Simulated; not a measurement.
Species: Sg LXXXIX. Configuration: [Ar]. All-electron calculation, scalar-relativistic Kohn-Sham, r2SCAN, spin-polarised, spherical densities, finite nucleus; meta-GGA in the generalised Kohn-Sham scheme; Fermi nuclear charge, rms radius 5.97 fm (estimated from 0.836 A^(1/3) + 0.57 fm). Program: a radial shooting solver on a logarithmic mesh with Libxc functionals.

Unscreened Slater integrals over Kohn-Sham orbitals (cm^-1). They are taken over the spin-up orbitals. Empty in this configuration: 3d.

F0(3p,3p): 1672500
F2(3p,3p): 827150
F0(3p,3s): 1706400
G1(3p,3s): 1105800
F0(3p,2p): 2221700
F2(3p,2p): 575490
G0(3p,2p): 237050
G2(3p,2p): 261470
F0(3p,2s): 2200900
G1(3p,2s): 196560
F0(3p,3d): 1738600
F2(3p,3d): 832770
G1(3p,3d): 885460
G3(3p,3d): 595180
F0(3s,3s): 1747200
F0(3s,2p): 2269700
G1(3s,2p): 249710
F0(3s,2s): 2265300
G0(3s,2s): 204010
F0(3s,3d): 1784900
G2(3s,3d): 763030
F0(2p,2p): 4530100
F2(2p,2p): 2113500
F0(2p,2s): 4433400
G1(2p,2s): 2622500
F0(2p,3d): 2349200
F2(2p,3d): 715420
G1(2p,3d): 681430
G3(2p,3d): 391720
F0(2s,2s): 4408500
F0(2s,3d): 2348500
G2(2s,3d): 523040
F0(3d,3d): 1861100
F2(3d,3d): 964750
F4(3d,3d): 624870

Time and hardware: the calculation behind this needed 0.15 s of wall time on one thread (processor not recorded).
